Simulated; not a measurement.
Reactions of CH7GeNSi (`C=N[SiH2][GeH3]`).

Program: an electronic-structure code. Geometries: PBE0-D4/def2-TZVP. ΔE: electronic, gas phase. CBS: MP2 limit from def2 TZ/QZ plus the TZ coupled-cluster correction, frozen cores. This one scheme is used for every species. DFT in def2-TZVPP. B3LYP here is the variant with VWN-RPA as its local correlation; programs differ in this. Elements past krypton have def2 core potentials. For Br, Ge, Sb, Te outer-core shells are correlated without core-valence functions, which leaves a few kJ/mol of doubt a bond. Scalar relativity is left out up to krypton. Each species was taken in one conformer, which may not be the lowest.

```json
{"reaction": "`C=N[SiH2][GeH3]` + `[SbH2][TeH]` → `C=N[SiH2][TeH]` + `[GeH3][SbH2]`", "B2PLYP (kJ/mol)": "-26", "ωB97X-V (kJ/mol)": "-26", "B3LYP-D4 (kJ/mol)": "-23"}
{"reaction": "`C=N[SiH2][GeH3]` + HBr → `C=N[SiH2]Br` + GeH₄", "B2PLYP (kJ/mol)": "-85", "ωB97X-V (kJ/mol)": "-84", "B3LYP-D4 (kJ/mol)": "-80"}
{"reaction": "`C=N[SiH2][GeH3]` + H–F → `C=N[SiH2]F` + GeH₄", "B2PLYP (kJ/mol)": "-143", "ωB97X-V (kJ/mol)": "-138", "B3LYP-D4 (kJ/mol)": "-136"}
{"reaction": "`C=N[SiH2][GeH3]` → `[CH2]1[SiH2][NH][GeH2]1`", "B2PLYP (kJ/mol)": "-121", "ωB97X-V (kJ/mol)": "-132", "B3LYP-D4 (kJ/mol)": "-110"}
{"reaction": "`C=N[SiH2][GeH3]` → `C1[NH][GeH2][SiH2]1`", "B2PLYP (kJ/mol)": "24", "ωB97X-V (kJ/mol)": "8", "B3LYP-D4 (kJ/mol)": "27"}
{"reaction": "`C=N[SiH2][GeH3]` + `C[SiH](Cl)CN` → `NC[SiH2][GeH3]` + `C=N[SiH](C)Cl`", "B2PLYP (kJ/mol)": "-13", "ωB97X-V (kJ/mol)": "-13", "B3LYP-D4 (kJ/mol)": "-13"}
{"reaction": "`C=N[SiH2][GeH3]` + `F[SiH3]` → `[SiH3][GeH3]` + `C=N[SiH2]F`", "B2PLYP (kJ/mol)": "-24", "ωB97X-V (kJ/mol)": "-25", "B3LYP-D4 (kJ/mol)": "-23"}
{"reaction": "`C=N[SiH2][GeH3]` + H₂Te → `C=N[SiH2][TeH]` + GeH₄", "B2PLYP (kJ/mol)": "-56", "ωB97X-V (kJ/mol)": "-55", "B3LYP-D4 (kJ/mol)": "-55"}
{"reaction": "`C=N[SiH2][GeH3]` + `C#CCO` → `C#C[SiH2][GeH3]` + `C=NCO`", "B2PLYP (kJ/mol)": "6", "ωB97X-V (kJ/mol)": "6", "B3LYP-D4 (kJ/mol)": "9"}
{"reaction": "`C=N[SiH2][GeH3]` → `[SiH3][GeH]1[CH2][NH]1`", "B2PLYP (kJ/mol)": "90", "ωB97X-V (kJ/mol)": "87", "B3LYP-D4 (kJ/mol)": "97"}
```

Task: Give the CCSD(T)/CBS values in the same order. (Estimate.)

Result: the program gave: -27, -84, -130, -136, 12, -14, -23, -59, 3, 77 kJ/mol.

Largest T1 diagnostic: 0.013, for `C=N[SiH2]F`.

Wall times of runs on species here (2 to 13 atoms): PBE0-D4/def2-TZVPP single point (21 runs), 0.15 to 14 s each; B3LYP-D4/def2-TZVPP single point (21 runs), 0.25 to 21 s each; wB97X-V/def2-TZVPP single point (21 runs), 0.4 to 30 s each; PBE0-D4/def2-TZVP relaxation (21 runs), 0.76 s to 2.7 min each; PBE0-D4/def2-TZVP vibrational analysis (14 runs), 1.2 s to 6.3 min each; CCSD(T)/def2-TZVPP single point (21 runs), 0.25 s to 5 min each. They ran on 2 to 4 threads of various AMD EPYC, Arm Neoverse and Intel Xeon processors (where recorded). Some hosts were shared, so the times are rough. The program was a development build.
